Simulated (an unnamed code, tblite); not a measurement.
Spin states of RhCl porphine (C20H12ClN4Rh), formally d⁶, each relaxed with r2SCAN-D4/def2-SVP in the unnamed code. Electronic energies in the gas phase.

In the def2 sets Rh takes a core potential; there is no spin–orbit coupling. The xTB rows come from tblite. B3LYP takes the VWN-RPA correlation. Correlated methods freeze 29 core orbitals; core or outer-core shells of Rh are correlated, in sets that lack core-valence functions. The rows differ in basis, and correlated rows in double-zeta sets carry the largest basis error. Single mean-field runs in def2-TZVP are fitted with def2-universal-jkfit.

Singlet geometry (C4v within 0.1 Å):

Cartesian coordinates in Å:
```
C -0.172 -2.059 3.757
C -0.410 -3.112 2.921
C -0.419 -2.586 1.578
C -0.614 -3.346 0.430
C -0.629 -2.863 -0.874
C -0.836 -3.672 -2.049
C -0.760 -2.835 -3.126
C -0.507 -1.512 -2.610
C -0.347 -0.373 -3.392
C -0.106 0.912 -2.917
C 0.053 2.079 -3.750
C 0.290 3.133 -2.913
C 0.276 2.611 -1.569
C 0.497 3.367 -0.422
C 0.487 2.888 0.883
C 0.717 3.693 2.057
C 0.643 2.856 3.133
C 0.367 1.536 2.619
C 0.234 0.393 3.399
C -0.035 -0.887 2.927
N -0.210 -1.228 1.606
N 0.255 1.583 1.249
N 0.012 1.262 -1.593
N -0.453 -1.548 -1.236
H -0.094 -2.058 4.845
H -0.570 -4.160 3.176
H -0.766 -4.420 0.564
H -1.016 -4.747 -2.036
H -0.865 -3.076 -4.183
H -0.414 -0.500 -4.475
H -0.013 2.077 -4.838
H 0.460 4.178 -3.169
H 0.699 4.432 -0.560
H 0.909 4.766 2.043
H 0.761 3.095 4.190
H 0.352 0.510 4.479
Rh -0.002 0.000 0.000
Cl 2.227 -0.388 -0.145
```

Triplet geometry:

Cartesian coordinates in Å:
```
C -0.115 3.371 -2.618
C 0.757 2.577 -3.319
C 0.929 1.370 -2.561
C 1.710 0.289 -2.962
C 1.883 -0.894 -2.252
C 2.743 -1.983 -2.659
C 2.677 -2.925 -1.675
C 1.776 -2.412 -0.666
C 1.476 -3.053 0.531
C 0.654 -2.551 1.537
C 0.350 -3.239 2.760
C -0.522 -2.445 3.461
C -0.752 -1.271 2.668
C -1.616 -0.236 3.019
C -1.865 0.904 2.263
C -2.725 1.994 2.670
C -2.659 2.935 1.685
C -1.759 2.422 0.677
C -1.383 3.106 -0.474
C -0.478 2.651 -1.430
N 0.182 1.439 -1.404
N -1.301 1.184 1.046
N -0.013 -1.344 1.506
N 1.300 -1.185 -1.046
H -0.495 4.358 -2.883
H 1.237 2.781 -4.276
H 2.240 0.386 -3.913
H 3.325 -2.001 -3.580
H 3.194 -3.883 -1.613
H 1.930 -4.031 0.703
H 0.747 -4.215 3.036
H -0.984 -2.638 4.429
H -2.136 -0.327 3.975
H -3.289 2.021 3.602
H -3.158 3.903 1.635
H -1.828 4.089 -0.641
Rh -0.084 -0.047 -0.051
Cl -1.951 -1.099 -1.181
```

Run but left out: HF/def2-SVP, MP2/def2-SVP (singlet: restricted singlet, unstable towards broken spin symmetry).

Only these spin states were relaxed. A quintet, which d6 allows, wasn't run and may lie lower.

(1) Estimate which spin state lies lowest at each of these levels, and by how much: GFN1-xTB; GFN2-xTB; PBE-D4/def2-TZVP; r2SCAN-D4/def2-TZVP; B3LYP-D4/def2-TZVP; PBE0-D4/def2-TZVP; r2SCAN0-D4/def2-TZVP; RPA@PBE/def2-SVP.

Results:

(1) 
```
               level  triplet − singlet (kJ/mol)  lowest of these                                  remarks
            GFN1-xTB                       118.2          singlet                                        –
            GFN2-xTB                       122.9          singlet                                        –
    PBE-D4/def2-TZVP                        86.2          singlet  restricted SCF unstable in HF (singlet)
 r2SCAN-D4/def2-TZVP                        80.4          singlet  restricted SCF unstable in HF (singlet)
  B3LYP-D4/def2-TZVP                        88.7          singlet  restricted SCF unstable in HF (singlet)
   PBE0-D4/def2-TZVP                        91.2          singlet  restricted SCF unstable in HF (singlet)
r2SCAN0-D4/def2-TZVP                        82.2          singlet  restricted SCF unstable in HF (singlet)
    RPA@PBE/def2-SVP                        86.3          singlet                                        –
```

The xTB methods have no term that favours high spin, so they put low spin too low.

Timing (inputs of 38 atoms): wall time on AMD EPYC 7R13, plus one NVIDIA H100 GPU. For example: PBE-D4/def2-TZVP single point in the unnamed code (2 runs), 9 to 10 s each on one NVIDIA H100 GPU, with 2 threads; r2SCAN-D4/def2-TZVP single point in the unnamed code (2 runs), 10 to 16 s each on one NVIDIA H100 GPU, with 2 threads; PBE0-D4/def2-TZVP single point in the unnamed code (2 runs), 14 to 17 s each on one NVIDIA H100 GPU, with 2 threads; r2SCAN0-D4/def2-TZVP single point in the unnamed code (2 runs), 12 to 33 s each on one NVIDIA H100 GPU, with 2 threads; r2SCAN-D4/def2-SVP relaxation in the unnamed code (2 runs), 48 to 71 s each on one NVIDIA H100 GPU, with 2 threads. The times give a sense of scale, and aren't a controlled comparison. The hosts and some GPUs were shared with other jobs. The unnamed code was a development build.
